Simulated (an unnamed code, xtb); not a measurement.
**Two structures of BFGa2O**

Structure I is a singlet given by its coordinates and structure II is a singlet given by its coordinates. Both are isolated molecules in the gas phase, relaxed with B3LYP-D3(BJ)/def2-SVP.

I (Å):

| atom | x (Å) | y (Å) | z (Å) |
| --- | --- | --- | --- |
| B | -0.6048 | 1.2689 | 1.4507 |
| F | 1.6956 | -0.1490 | -1.2928 |
| Ga | -0.1523 | 0.5538 | -1.6564 |
| Ga | 2.2243 | -0.0397 | 0.6434 |
| O | 0.1576 | 0.7984 | 0.5405 |

Close contacts (Å): B1–O5 1.28, F2–Ga3 2.01, F2–Ga4 2.01, Ga3–O5 2.23, Ga4–O5 2.23.

II (Å):

```
atom    x (Å)    y (Å)    z (Å)
   B  -0.3418   0.9216   0.6273
   F  -1.2809   1.8805   0.7604
  Ga  -1.4315  -1.8010  -0.6085
  Ga   1.8528   1.0137   1.1619
   O  -0.7207  -0.2637   0.1116
```

Close contacts (Å): B1–F2 1.35, B1–Ga4 2.26, B1–O5 1.35, Ga3–O5 1.84.

Task: Estimate E(II) − E(I) at the level CCSD(T)/def2-SVP + ΔMP2/def2-TZVPP.

Result: Calculated at CCSD(T)/def2-SVP + ΔMP2/def2-TZVPP: E(II) − E(I) = −21.3 kJ/mol, so structure II lies lower.

The same difference at several levels:

```
                             level               geometry  E(II) − E(I) (kJ/mol)  departure from the last row (kJ/mol)  job, with rough time for the two
             B3LYP-D3(BJ)/def2-SVP  B3LYP-D3(BJ)/def2-SVP                   −27.1                                  −5.7               optimisation, 6 min
                       HF/def2-SVP  B3LYP-D3(BJ)/def2-SVP                   −22.6                                  −1.2           part of the CCSD(T) run
                      MP2/def2-SVP  B3LYP-D3(BJ)/def2-SVP                   −22.7                                  −1.3           part of the CCSD(T) run
                  CCSD(T)/def2-SVP  B3LYP-D3(BJ)/def2-SVP                   −13.7                                  +7.6                      single point
CCSD(T)/def2-SVP + ΔMP2/def2-TZVPP  B3LYP-D3(BJ)/def2-SVP                   −21.3                                                   single point, 2.7 min
```

The levels shown agree on the order. The largest departure from CCSD(T)/def2-SVP + ΔMP2/def2-TZVPP is that of CCSD(T)/def2-SVP, 7.6 kJ/mol. Levels run at GFN2-xTB geometries aren't shown. The last row adds to CCSD(T) the change of the MP2 difference between the two basis sets, here −7.6 kJ/mol.

With harmonic frequencies from B3LYP-D3(BJ)/def2-SVP (ideal gas, rigid rotor, one conformer each, 298.15 K, 1 atm): on the last row, ΔE + ΔZPE = −14.6 kJ/mol. A mode under 50 cm⁻¹ makes harmonic enthalpies and free energies unreliable, so none is given.

The correlated steps freeze 21 core orbitals; the filled d shell of Ga is correlated, in a basis made for valence electrons. Codes used: unnamed code; the last row on 1 thread of AMD EPYC (Zen 3) on a shared host.

Cost: 14 timed runs behind this (inputs of 5 atoms), on one thread of AMD EPYC (Zen 3). The machines were shared with other jobs. The unnamed code was a development build.
